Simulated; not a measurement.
The numbers below are computed, except where a source is named.
Th I, 90 electrons, occupied as [Rn] 6d2 7s2. Code: a radial shooting solver on a logarithmic mesh with Libxc functionals. Model: scalar-relativistic Kohn-Sham, SCAN, spin-polarised, spherical densities, finite nucleus; open shells are filled with parallel spins first (spin-orbit coupling, left out, can overturn this in heavy ions); meta-GGA in the generalised Kohn-Sham scheme; Fermi nuclear charge, rms radius 5.7848 fm.

Normalised radial functions P(r) = r R(r), r in bohr:

```
   r/bohr * 6s down, o 6p up, + 7s down (the largest magnitude, 0.867, reaches the edge; | marks zero, & curves that meet)
0.0007707                             o+*
 0.001246                             o+*
 0.002029                             o+ *
 0.003279                             o+  *
 0.005299                             |&  *
 0.008564                             |+o*
  0.01384                             +* o
  0.02237                          * +|   o
  0.03644                       *   + |    o
  0.05888                           *+|o
  0.09516                       o     | +    *
   0.1538                          o  |+ *
   0.2485                  *      +   |        o
   0.4049                             o +  *
   0.6543               o             |   +         *
    1.057        *             +      |        o
    1.709  *                        + |                          o
    2.762                      *      |             &
    4.499                             * o             +
     7.27                             &     +
    11.75                             &+
```

6s down: eigenvalue -46.587 eV, 5 radial nodes at r = 0.0160, 0.0655, 0.168, 0.372, 0.816 bohr, <r> = 1.54 bohr, 90 % of the charge inside 2.18 bohr. 6p up: eigenvalue -23.714 eV, 4 radial nodes at r = 0.0613, 0.174, 0.404, 0.926 bohr, <r> = 1.89 bohr, 90 % of the charge inside 2.74 bohr. 7s down: eigenvalue -4.006 eV, 6 radial nodes at r = 0.0160, 0.0654, 0.168, 0.370, 0.792, 1.83 bohr, <r> = 4.28 bohr, 90 % of the charge inside 6.25 bohr.

Timing: the run behind this took 0.9 s (wall time) on one thread (processor not recorded).
